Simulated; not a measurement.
Consider the formal exchange of groups at the Al–O bond: `[CH3][Al]([CH3])[OH]` + `C#CCC` → `C#[C][Al]([CH3])[CH3]` + ethanol.

Gas-phase electronic energies from the program, PBE0-D4/def2-TZVP geometries. CBS: MP2 limit from def2 TZ/QZ plus the TZ coupled-cluster correction, frozen cores. One conformer a species, not always the lowest.

```tsv
species	CCSD(T)/CBS(def2) energy (Eh)
`[CH3][Al]([CH3])[OH]`	-397.58789
`C#CCC`	-155.75665
`C#[C][Al]([CH3])[CH3]`	-398.40777
`CCO`	-154.88256
```

(1) Work out ΔE.

Largest T1 diagnostic among the species: 0.011.

Answers

(1) ΔE = (-398.40777) + (-154.88256) − (-397.58789) − (-155.75665) = 0.05421 Eh = +142.3 kJ/mol.

Leaving LDA and LC-ωPBE aside and taking each functional with its dispersion term where it has one, the values, not all of them listed here, spread over 7.7 kJ/mol, from revPBE-D4 to CAM-B3LYP-D4. LDA lies +9.7 kJ/mol from PBE without D4. From BLYP to BHLYP (50 % exact exchange), in def2-TZVPP and without D4, ΔE moves by +3.1 kJ/mol.

Wall times of runs on species here (9 to 12 atoms): revPBE-D4/def2-TZVPP single point (4 runs), 1.1 to 4.5 s each; PBE0-D4/def2-TZVP vibrational analysis (4 runs), 62 s to 4.7 min each. They ran on 2 to 4 threads of Arm Neoverse V1 (where recorded). Some hosts were shared, so the times are rough. The program was a development build.
